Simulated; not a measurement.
Geometry optimisation, RKS r2SCANh-D4/def2-SVP.

Input:

```yaml
crystal:
  periodic: [false, false, false]
  atoms:
    - { symbol: F, position_ang: [-1.07, 1.36786, -0.98444] }
    - { symbol: B, position_ang: [-0.2555, 1.43502, 0.02741] }
    - { symbol: C, position_ang: [0.38619, 0.05328, 0.56289] }
    - { symbol: Si, position_ang: [2.252, 0.06226, 0.62742] }
    - { symbol: H, position_ang: [-0.02468, 2.47127, 0.51202] }
    - { symbol: H, position_ang: [0.01505, -0.74257, -0.09669] }
    - { symbol: H, position_ang: [-0.05385, -0.16932, 1.54277] }
    - { symbol: H, position_ang: [3.05925, -0.32059, -0.52607] }
    - { symbol: H, position_ang: [2.96561, 0.56294, 1.79758] }
total_charge: 1
basis:
  gaussian: { orbitals: def2-SVP }
hamiltonian:
  xc: r2scanh
  dispersion: d4
relax:
  f_tol: 0.015
  max_steps: 40
output:
  orbitals: {}
```

Command:

```bash
$ dft run input.yaml --threads 2 --pin off --max-ram 3072MiB --backend cpu --events-out ev --progress --plain --runs-dir out
```

Task: Where does it end, and by what steps?

Result: It did not converge within its limit. The force dipped under the threshold on the way, but the program's further checks kept it going. Limits of this set-up: the dipole of an ion depends on the origin. After 39 steps the energy has fallen by 0.180 eV; F1 moved furthest, 1.30 Å.

```csv
step,energy less start (eV),largest force component (eV/Å),accepted
0,0.0000,1.729,yes
2,-0.1245,0.340,yes
4,-0.1225,0.512,no
6,-0.1379,0.078,yes
8,-0.1397,0.026,yes
10,-0.1400,0.026,yes
12,-0.1400,0.021,yes
14,-0.1403,0.027,yes
16,-0.1405,0.022,yes
18,-0.1406,0.029,yes
20,-0.1356,0.223,no
22,-0.1410,0.178,yes
24,-0.1419,0.017,yes
26,-0.1437,0.056,yes
28,-0.1288,1.000,no
30,-0.1531,0.120,yes
32,-0.1562,0.602,no
34,-0.1670,0.092,yes
36,-0.1711,0.232,yes
38,-0.1783,0.107,yes
39,-0.1798,0.058,yes
```

```xyz
9
Properties=species:S:1:pos:R:3
F 0.176 1.662 -1.181
B -0.265 1.391 0.023
C 0.412 0.142 0.789
Si 2.181 0.025 0.489
H -1.145 2.024 0.533
H -0.092 -0.694 0.261
H 0.144 0.132 1.853
H 2.705 -0.344 -0.840
H 3.158 0.382 1.537
```

The run took 2.9 min on 2 threads of Arm Neoverse N1, with other jobs on the host, peak memory 0.18 GiB.
